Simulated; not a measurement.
Ionisation ladder of mendelevium, from Md XLV to Md LXVI. Each ion is in the ground configuration listed by NIST, and IE = E(next ion) - E(this ion). Calculated with a radial shooting solver on a logarithmic mesh with Libxc functionals: non-relativistic Kohn-Sham, TPSS, spin-polarised, spherical densities, point nucleus; open shells are filled with parallel spins first (spin-orbit coupling, left out, can overturn this in heavy ions); meta-GGA in the generalised Kohn-Sham scheme; relativity is left out, which matters for an element this heavy.

| species | configuration | IE, Delta-SCF (eV) | -e(HOMO) (eV) | HOMO | <r> HOMO (bohr) | IE, NIST (eV) | kind | error (eV) |
|---|---|---|---|---|---|---|---|---|
| Md XLV | [Kr] 4d10 4f11 | 2261.0 | 2222.0 | 4f down | 0.277 | 2110 | theory | +151.0 |
| Md XLVI | [Kr] 4d10 4f10 | 2339.6 | 2300.2 | 4f down | 0.275 | 2200 | theory | +139.6 |
| Md XLVII | [Kr] 4d10 4f9 | 2419.1 | 2379.2 | 4f down | 0.272 | 2290 | theory | +129.1 |
| Md XLVIII | [Kr] 4d10 4f8 | 2499.3 | 2459.0 | 4f down | 0.270 | 2390 | theory | +109.3 |
| Md XLIX | [Kr] 4d10 4f7 | 2601.7 | 2560.4 | 4f up | 0.267 | 2480 | theory | +121.7 |
| Md L | [Kr] 4d10 4f6 | 2685.0 | 2643.2 | 4f up | 0.265 | 2580 | theory | +105.0 |
| Md LI | [Kr] 4d10 4f5 | 2769.1 | 2726.9 | 4f up | 0.263 | 2680 | theory | +89.1 |
| Md LII | [Kr] 4d10 4f4 | 2854.1 | 2811.5 | 4f up | 0.262 | 2760 | theory | +94.1 |
| Md LIII | [Kr] 4d10 4f3 | 2939.8 | 2896.8 | 4f up | 0.260 | 2860 | theory | +79.8 |
| Md LIV | [Kr] 4d10 4f2 | 3026.3 | 2983.0 | 4f up | 0.258 | 2950 | theory | +76.3 |
| Md LV | [Kr] 4d10 4f1 | 3113.6 | 3069.9 | 4f up | 0.256 | 3050 | theory | +63.6 |
| Md LVI | [Kr] 4d10 | 3526.7 | 3487.1 | 4d | 0.282 | 3513 | theory | +13.7 |
| Md LVII | [Kr] 4d9 | 3606.1 | 3566.3 | 4d down | 0.281 | 3592 | theory | +14.1 |
| Md LVIII | [Kr] 4d8 | 3685.8 | 3645.9 | 4d down | 0.280 | 3675 | theory | +10.8 |
| Md LIX | [Kr] 4d7 | 3765.7 | 3725.7 | 4d down | 0.279 | 3762 | theory | +3.7 |
| Md LX | [Kr] 4d6 | 3845.8 | 3805.7 | 4d down | 0.277 | 3845 | theory | +0.8 |
| Md LXI | [Kr] 4d5 | 3948.4 | 3907.3 | 4d up | 0.276 | 3926 | theory | +22.4 |
| Md LXII | [Kr] 4d4 | 4030.9 | 3989.6 | 4d up | 0.274 | 4109 | theory | -78.1 |
| Md LXIII | [Kr] 4d3 | 4113.6 | 4072.2 | 4d up | 0.273 | 4194 | theory | -80.4 |
| Md LXIV | [Kr] 4d2 | 4196.5 | 4155.0 | 4d up | 0.272 | 4286 | theory | -89.5 |
| Md LXV | [Kr] 4d1 | 4279.5 | 4238.0 | 4d up | 0.271 | 4371 | theory | -91.5 |
| Md LXVI | [Kr] | 4601.5 | 4562.5 | 4p | 0.284 | 4720 | theory | -118.5 |

Reference values: NIST Atomic Spectra Database (exp. = measured, semi-emp. = semi-empirical, theory = theoretical value adopted there). The ionisation energy per charge of the ion left behind rises most, in proportion, at Md LVI ([Kr] 4d10), from 56.611 to 62.977 eV. Relativity is left out here, which matters for elements this heavy. Open shells are spherical and high-spin; term and fine-structure splittings are not resolved.

Run times: 23 timed runs behind this needed 0.13 to 0.18 s of wall time each (median 0.15 s), on one thread (processor not recorded).
